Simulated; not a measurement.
Members of the series diradicals and antiaromatic rings; each row names its spin state. Isolated molecules, 0 K electronic values unless said otherwise. One relaxed conformer stands for each flexible species; it need not be the lowest. Strings in code marks are SMILES.

Quantity: adiabatic spin-state energy, in eV. The DFT solution of `C1=C[CH+]C=C1`, `[c]1cc[c]cc1` and `[CH2]C(=C)C([CH2])=C` is unstable or spin-contaminated; the geometry comes from it.

A: `C1=C[CH+]C=C1`: multiplicity 3 minus multiplicity 1
B: `[CH2]S[CH2]`: multiplicity 3 minus multiplicity 1
C: `B1C=CC=C1`: multiplicity 3 minus multiplicity 1
D: `[c]1cc[c]cc1`: multiplicity 3 minus multiplicity 1
E: `[CH2]C(=C)C([CH2])=C`: multiplicity 3 minus multiplicity 1
F: `C1=CC=C1`: multiplicity 3 minus multiplicity 1

Question: Put the candidates in order of adiabatic spin-state energy, lowest first, for BLYP/cc-pVTZ // B3LYP-D3(BJ)/def2-TZVP.

Answer: A (-0.372 eV), E (-0.177 eV), D (0.000 eV), F (0.326 eV), C (0.84 eV), B (1.19 eV)
